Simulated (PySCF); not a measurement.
Two species compared at the same levels of theory.

First species: C5H10O2Si.
Numbering: `[O:1]=[C:2]([OH:3])[SiH:4]1[CH2:5][CH2:6][CH2:7][CH2:8]1` (hydrogens: H9 on O3; H10 on Si4; H11, H12 on C5; H13, H14 on C6; H15, H16 on C7; H17, H18 on C8)

Second species: C₇H₆F₆.
InChI=1S/C7H6F6/c1-4(8)5(6(9)10)2-3-7(11,12)13/h2-3,6H,1H3/b3-2+,5-4-

Levels: wB97X-D/def2-SVPD for HOMO energy, LUMO energy, HOMO–LUMO gap and static isotropic polarisability; TDDFT wB97X-D/def2-SVPD for lowest singlet excitation; TDA wB97X-D/def2-SVPD for lowest triplet excitation (Tamm–Dancoff). Geometries: PBE0-D3(BJ)/def2-SVP. Each structure is a single optimised conformer of the isolated species, non-relativistic unless stated. Electronic properties by PySCF.

The conformers computed, where there is a choice (atom-mapped SMILES and torsion angles):
- `[CH3:1]/[C:2]([F:3])=[C:4](\[CH:5]=[CH:6]\[C:7]([F:8])([F:9])[F:10])[CH:11]([F:12])[F:13]`: C2–C4–C5–C6 -179°, C5–C6–C7–F8 120°, C2–C4–C11–F12 122°

The conformers of `O=C(O)[SiH]1CCCC1` aren't listed.

```
                                property  column X  column Y
                             HOMO energy  -9.53 eV  -9.26 eV
                             LUMO energy   1.13 eV  -0.01 eV
                           HOMO–LUMO gap  10.66 eV   9.25 eV
               lowest singlet excitation   5.01 eV   5.71 eV
lowest triplet excitation (Tamm–Dancoff)   4.38 eV   3.24 eV
         static isotropic polarisability   89.7 au   94.6 au
```

Which column belongs to which species?

Column X is the first species and column Y the second. The first has 18 atoms and 70 electrons, the second 19 and 102.

How does each property change from the first species to the second?

HOMO energy +0.27 eV; LUMO energy -1.14 eV; HOMO–LUMO gap -1.41 eV; lowest singlet excitation +0.70 eV; lowest triplet excitation (Tamm–Dancoff) -1.14 eV; static isotropic polarisability +4.9 au.

On the first: The principal polarisabilities are 80.6, 84.2 and 104.2 au; their mean is the isotropic value. The vertical singlet–triplet gap S1 − T1 is 0.63 eV (TDDFT singlet less Tamm–Dancoff triplet; S1: HOMO→LUMO, weight 0.91; T1: HOMO→LUMO, weight 0.91).

On the second: No computed singlet falls in the visible range (750 to 380 nm, 1.65 to 3.26 eV); S1 lies 2.45 eV above its blue end. The principal polarisabilities are 66.1, 84.6 and 133.2 au; their mean is the isotropic value.

Cost: of two timed runs behind this (TDDFT wB97X-D/def2-SVPD; inputs of 18 to 19 atoms), the shorter took 74 s of wall time and the longer 6.5 min, on 1 to 2 threads of AMD EPYC 7B13 or Arm Neoverse N1. The hosts were shared with other jobs, which can slow a run.
